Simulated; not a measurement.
Values are calculated unless marked as measured or tabulated.
Task: Coulomb parameter of the 5d shell of the gold ion Au3+ in the model configuration [Xe] 4f14 5d7 6p1, as a second difference U = [E(n + 1) + E(n - 1) - 2 E(n)] / (1)^2 with all orbitals relaxed. "Bare": the charge of the atom changes with n. "Screened": the 6p shell takes up the change at fixed total charge, which measures U(5d,5d) + U(6p,6p) - 2 U(5d,6p). Code: a radial shooting solver on a logarithmic mesh with Libxc functionals. Model: scalar-relativistic Kohn-Sham, LDA (Slater exchange, Perdew-Wang correlation), spin-unpolarised, spherical densities, point nucleus. Estimate both.

Result: U(bare) = 13.997 eV, U(screened by 6p) = 2.423 eV, against the Slater integral F0(5d,5d) = 17.533 eV with frozen orbitals.

Timing: 5 timed runs behind this needed 0.12 to 0.13 s of wall time each (median 0.12 s), on one thread (processor not recorded).
